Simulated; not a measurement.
Trend from Tl2+ to U2+: ionisation energy by Delta-SCF between NIST ground configurations, and size. Method: scalar-relativistic Kohn-Sham, PBE, spin-polarised, spherical densities, point nucleus; open shells are filled with parallel spins first (spin-orbit coupling, left out, can overturn this in heavy ions); computed with a radial shooting solver on a logarithmic mesh with Libxc functionals.

| species | configuration | configuration of the ion | IE (eV) | NIST (eV) | kind | -e(HOMO) (eV) | outermost | <r> outermost (bohr) | r at 0.001 e/bohr^3 (bohr) |
|---|---|---|---|---|---|---|---|---|---|
| Tl2+ | [Xe] 4f14 5d10 6s1 | [Xe] 4f14 5d10 | 30.369 | 29.852 | exp. | 25.804 (6s) | 6s | 2.27 | 3.61 |
| Pb2+ | [Hg] | [Xe] 4f14 5d10 6s1 | 32.163 | 31.937 | exp. | 27.443 (6s) | 6s | 2.18 | 3.68 |
| Bi2+ | [Hg] 6p1 | [Hg] | 23.557 | 25.571 | exp. | 19.591 (6p) | 6p | 2.62 | 3.92 |
| Po2+ | [Hg] 6p2 | [Hg] 6p1 | 26.095 | 27 | semi-emp. | 21.858 (6p) | 6p | 2.47 | 4.01 |
| At2+ | [Hg] 6p3 | [Hg] 6p2 | 28.501 | 26.58 | semi-emp. | 24.014 (6p) | 6p | 2.34 | 4.01 |
| Rn2+ | [Hg] 6p4 | [Hg] 6p3 | 28.525 | 29 | semi-emp. | 24.094 (6p) | 6p | 2.25 | 4.01 |
| Fr2+ | [Hg] 6p5 | [Hg] 6p4 | 31.113 | 34 | semi-emp. | 26.428 (6p) | 6p | 2.15 | 3.97 |
| Ra2+ | [Rn] | [Hg] 6p5 | 33.588 | 31 | theory | 28.659 (6p) | 6p | 2.06 | 3.92 |
| Ac2+ | [Rn] 7s1 | [Rn] | 17.707 | 17.44 | semi-emp. | 14.999 (7s) | 7s | 3.69 | 4.52 |
| Th2+ | [Rn] 5f1 6d1 | [Rn] 5f1 | 17.839 | 18.32 | semi-emp. | 14.041 (5f) | 6d | 2.85 | 4.13 |
| Pa2+ | [Rn] 5f2 6d1 | [Rn] 5f2 | 18.268 | 18.6 | semi-emp. | 14.479 (6d) | 6d | 2.78 | 4.08 |
| U2+ | [Rn] 5f4 | [Rn] 5f3 | 20.165 | 19.8 | exp. | 14.120 (5f) | 6p | 1.85 | 3.83 |

Reference values: NIST Atomic Spectra Database (exp. = measured, semi-emp. = semi-empirical, theory = theoretical value adopted there). Open shells are spherical and high-spin; term and fine-structure splittings are not resolved. Spin-orbit splitting is averaged out at the scalar-relativistic level.

Timing: 24 timed runs behind this took 0.28 to 0.37 s of wall time each (median 0.32 s), on one thread (processor not recorded).
